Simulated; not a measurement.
One change: `C[SiH](S)[AlH][OH]` becomes `[CH3][AlH][SiH](C)S`.

PBE0-D4/def2-TZVP geometries, multiplicity 1. Each molecule was computed in one conformer, which needn't be the lowest.

```
                             property  `C[SiH](S)[AlH][OH]`
  LUMO energy (B3LYP/def2-TZVPP) / eV                 -0.46
   LUMO energy (PBE0/def2-TZVPP) / eV                 -0.27
LUMO energy (ωB97M-V/def2-TZVPP) / eV                  1.38
  HOMO energy (B3LYP/def2-TZVPP) / eV                 -6.47
   HOMO energy (PBE0/def2-TZVPP) / eV                 -6.66
  HOMO–LUMO gap (PBE/def2-TZVPP) / eV                  4.54
```

Problem. Give the same properties after the change, and the shifts. (Best estimate.)

Solution. Computed: 
| property | `[CH3][AlH][SiH](C)S` | shift |
| --- | --- | --- |
| LUMO energy (B3LYP/def2-TZVPP) / eV | -1.93 | -1.47 |
| LUMO energy (PBE0/def2-TZVPP) / eV | -1.74 | -1.47 |
| LUMO energy (ωB97M-V/def2-TZVPP) / eV | -0.14 | -1.52 |
| HOMO energy (B3LYP/def2-TZVPP) / eV | -6.87 | -0.40 |
| HOMO energy (PBE0/def2-TZVPP) / eV | -7.11 | -0.45 |
| HOMO–LUMO gap (PBE/def2-TZVPP) / eV | 3.41 | -1.13 |

With PBE0 the HOMO falls by 0.45 eV and the LUMO falls by 1.47 eV, so the gap narrows by about 1.02 eV. PBE moves the HOMO by -0.27 eV and ωB97M-V by -0.53 eV.

B3LYP here is the variant with VWN-RPA as its local correlation; programs differ in this.

Positive LUMOs are unbound, so they and the gaps depend on the basis.

Wall times of runs on species here (12 to 14 atoms): PBE0-D4/def2-TZVPP single point (2 runs), 4.2 s each; wB97M-V/def2-TZVPP single point (2 runs), 15 to 16 s each; PBE0-D4/def2-TZVP relaxation (2 runs), 50 to 79 s each. They ran on 4 threads of Arm Neoverse V2. The hosts were shared, so the times are rough. The program was a development build.
